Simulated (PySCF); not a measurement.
One of the candidates below gave these computed data.

All candidates are C3H6N2OSi.

- UV, first state: lowest singlet excitation: 4.42 eV (281 nm, f = 0.001) [TDDFT wB97X-D/def2-SVPD]
- 13C NMR: chemical shifts (computed TMS as zero) by class: 202.9 (1 C), 168.8 (1 C), 39.1 (1 C) ppm [GIAO PBE0/pcSseg-1]
- Rotational structure: rotational constants A, B, C: 5.807, 1.491, 1.333 GHz [GFN2-xTB]
- 1H NMR: chemical shifts (computed TMS as zero) by class: 9.49 (1 H), 8.39 (1 H), 5.95 (1 H), 5.08 (1 H), 2.61 (1 H), 2.59 (1 H) ppm [GIAO PBE0/pcSseg-1]
- UV, strongest line: among the 8 lowest singlet transitions: S6 at 7.15 eV (173 nm, f = 0.102) [TDDFT wB97X-D/def2-SVPD]
- NMR, other nuclei: isotropic shieldings of nuclei other than C and H, by class: -188 (1 N), 132 (1 N), -107 (1 O), 356 (1 Si) ppm [GIAO PBE0/pcSseg-1]

Gas-phase values; electronic properties from PySCF, density fitting. Levels stand in brackets. One conformer (not necessarily the lowest) at the GFN2-xTB geometry, without solvent, vibrations or thermal averaging. NMR values are class means; diastereotopic atoms form classes of their own.

Question: Which candidate is it?
A. `CC(=O)N[SiH2]C#N`
B. `[SiH3]Oc1cnc[nH]1`
C. `O=CN[Si@H]1CC=N1`
D. `Cc1nnc([SiH3])o1`

Answer: C. It is `O=CN[Si@H]1CC=N1`. Numbering: `[O:1]=[CH:2][NH:3][Si@H:4]1[CH2:5][CH:6]=[N:7]1`. Its formula, C3H6N2OSi, gives 3 degrees of unsaturation: 1 ring and 2 π bonds in the structure found. 3 carbons fall into 3 classes; from least to most shielded: C=N carbon [C6] (202.9 ppm), amide carbonyl carbon [C2] (168.8 ppm), ring sp3 carbon bound to silicon [C5] (39.1 ppm). Hydrogen classes from least to most shielded: 1 H on a C=N carbon, C6 (9.49 ppm), 1 H on an amide carbonyl carbon, C2 (8.39 ppm), 1 H on an SiH silicon, Si4 (5.95 ppm), 1 H on an amide nitrogen, N3 (5.08 ppm), 1 H on an sp3 carbon bound to silicon, C5 (2.61 ppm), 1 H on an sp3 carbon bound to silicon, C5 (2.59 ppm). The other shieldings belong to: -188 ppm, C=N nitrogen [N7]; 132 ppm, amide nitrogen [N3]; -107 ppm, amide oxygen [O1]; 356 ppm, SiH silicon [Si4]. The optimised geometry has point group C1 and is an asymmetric top.

The others, at the same levels:
- `[SiH3]Oc1cnc[nH]1` fails: its computed 13C shifts are 148.9 (1 C), 128.5 (1 C), 109.2 (1 C) ppm, 1H shifts are 7.89 (1 H), 6.99 (1 H), 6.46 (1 H), 5.11 (3 H) ppm and rotational constant A is 7.644 GHz (against 5.807 GHz).
- `CC(=O)N[SiH2]C#N` fails: its computed 13C shifts are 180.5 (1 C), 123.3 (1 C), 23.3 (1 C) ppm, 1H shifts are 4.72 (1 H), 4.71 (2 H), 2.19 (3 H) ppm and rotational constant A is 3.981 GHz (against 5.807 GHz).
- `Cc1nnc([SiH3])o1` fails: its computed 13C shifts are 173.2 (1 C), 168.2 (1 C), 13.5 (1 C) ppm, 1H shifts are 4.56 (3 H), 2.73 (3 H) ppm and rotational constant A is 6.597 GHz (against 5.807 GHz).

Each candidate is one conformer, not necessarily the lowest. Dipoles, sizes and rotational constants follow the conformer. The torsions of the flexible species, by atom-mapped SMILES:
- `[O:1]=[CH:2][NH:3][Si@H:4]1[CH2:5][CH:6]=[N:7]1`: O1–C2–N3–Si4 -3°, C2–N3–Si4–C5 88°
- `[SiH3:1][O:2][c:3]1[cH:4][n:5][cH:6][nH:7]1`: Si1–O2–C3–C4 0°
- `[CH3:1][C:2](=[O:3])[NH:4][SiH2:5][C:6]#[N:7]`: C1–C2–N4–Si5 -179°, C2–N4–Si5–C6 65°

Wall time of the runs with 13 atoms in the input: PBE0/pcSseg-1 NMR shielding (4 runs), 14 to 52 s each; TDDFT wB97X-D/def2-SVPD, 36 s; TDDFT PBE0/def2-SVPD (3 runs), 43 to 67 s each. They ran on one thread of Arm Neoverse N1 or Arm Neoverse V2 (where recorded). This isn't a like-for-like benchmark. Some hosts were shared with other jobs, which can slow a run.
